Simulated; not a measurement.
## A basis-limit estimate, worked out

The pair of Cl⁻ (SMILES [Cl-], atom 1) and CS₂ (SMILES S=C=S, atoms 2–4), both closed shells, in one local arrangement (a lower one may exist), relaxed at PBE0-D4/def2-TZVPD:

```xyz
4
angstrom
Cl -0.0730 -0.1009 -1.7280
S -0.7342 -1.2495 0.9042
C 0.0057 0.0079 0.1359
S 0.8015 1.3425 0.6879
```

Both fragments are computed in the basis of the whole pair.

Computed with an electronic-structure code (basis: def2-TZVPPD and def2-QZVPPD); correlated methods freeze the cores.

Energies in eV:

| quantity | pair | first fragment | second fragment |
| --- | --- | --- | --- |
| Hartree–Fock, triple zeta (X = 3) | -35171.04415 | -12505.39671 | -22664.00469 |
| Hartree–Fock, quadruple zeta (X = 4) | -35171.99205 | -12505.71760 | -22664.61831 |
| MP2 correlation, X = 3 | -19.34547 | -5.63426 | -14.01009 |
| MP2 correlation, X = 4 | -20.93694 | -6.15068 | -14.98324 |
| CCSD(T) correlation, X = 3 | -21.35136 | -6.31043 | -15.36285 |

(1) Work out the interaction energy at the basis limit: extrapolate Hartree–Fock as E(X) = E∞ + A exp(−7.88 √X) and the MP2 correlation as E(X) = E∞ + B X^−2.97 (the exponents that Neese and Valeev fitted for def2-TZVPP and QZVPP, reused here for the diffuse sets), then add CCSD(T) − MP2 in triple zeta.

No T1 diagnostic of these runs exceeds 0.028. The restricted Hartree–Fock reference is unstable towards an unrestricted one at one or more of these structures.

Answers

(1) Each step is linear, so take the differences first (pair − first fragment − second fragment): Hartree–Fock -1.64275 (X = 3) and -1.65614 (X = 4); MP2 correlation 0.29888 and 0.19698; CCSD(T) correlation 0.32192.
Two points give E∞ = E(4) + w [E(4) − E(3)], with w = 1/(exp(7.88 (2 − √3)) − 1) = 0.1377 for Hartree–Fock and w = 1/((4/3)^2.97 − 1) = 0.7407 for the correlation.
Hartree–Fock: -1.65614 + 0.1377 × (-0.01339) = -1.6580 eV.
MP2 correlation: 0.19698 + 0.7407 × (-0.10190) = 0.1215 eV.
CCSD(T) − MP2: 0.32192 − 0.29888 = 0.0230 eV.
Sum: -1.6580 + 0.1215 + 0.0230 = -1.5135 eV, or -34.90 kcal/mol. Plain CCSD(T) in triple zeta gives -1.3208 eV, so the larger basis shifts the result by -0.1927 eV.

For scale, one of the runs: CCSD(T)/def2-TZVPPD, 190 basis functions, launched by `dft run in.yaml --threads 2 --pin off --events-out ev --progress --plain --max-ram 5222MiB`. Hardware: 2 CPU threads of an Arm Neoverse V2, shared host. Wall time 20 s; peak host memory 1.3 GiB.
